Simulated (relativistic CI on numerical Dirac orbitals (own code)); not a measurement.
Calculated levels, No⁴⁺

Method of calculation: Dirac-Coulomb-Breit CI, orbitals from a KLI potential per configuration, model QED, valence Slater integrals scaled by 0.75 (own radial code, finite nucleus).

Configuration list (outside the closed core [Rn]): 5f¹².

The lowest level is 5f¹² ³H6, with 96 % of that term; Hund's rules for 5f¹² give ³H with J = 6, in agreement.

```
No.  Configuration  Term  J  E (cm⁻¹)    %  Landé g  Lifetime (s)
  1           5f¹²    ³H  6       0.0   96    1.160              
  2           5f¹²    ³F  4    3334.6   60    1.141      1.37e+05
  3           5f¹²    ¹D  2   13733.7   50    0.978      2.04e+02
  4           5f¹²    ³H  5   17477.2  100    1.032      7.15e-03
  5           5f¹²    ³F  4   21203.6   35    1.020      1.67e-02
  6           5f¹²    ³F  3   22101.4  100    1.082      9.23e-03
  7           5f¹²    ³P  0   30696.9   75               5.16e+00
  8           5f¹²    ³P  2   32021.1   56    1.136      1.07e-02
  9           5f¹²    ¹I  6   35828.0   96    1.005      1.84e-02
 10           5f¹²    ³H  4   38155.2   63    0.885      4.45e-03
 11           5f¹²    ³P  1   38919.0  100    1.500      1.35e-02
 12           5f¹²    ¹D  2   49209.5   49    1.049      3.93e-03
 13           5f¹²    ¹S  0   75084.2   75               1.55e-03
```

Energies count from the lowest computed level; lifetimes are radiative, by E1, M1, E2, M2 decay to levels of this space only.

The mean weight of the leading LS term, summed over parents, in these 13 levels is 74 %, and that of the leading jj configuration (from the same eigenvectors) 94 %, so jj coupling describes them better and the LS labels are nominal.

One configuration and one scale for all Slater integrals: terms of lower spin can come out thousands of cm⁻¹ low, and their order can be wrong.

LS names give the leading component of a level, which can be under half, so a name can repeat, a term be missing and a line seem to break the LS rules.

Timing: the run behind this took 0.42 s (wall time) on one thread (processor not recorded).
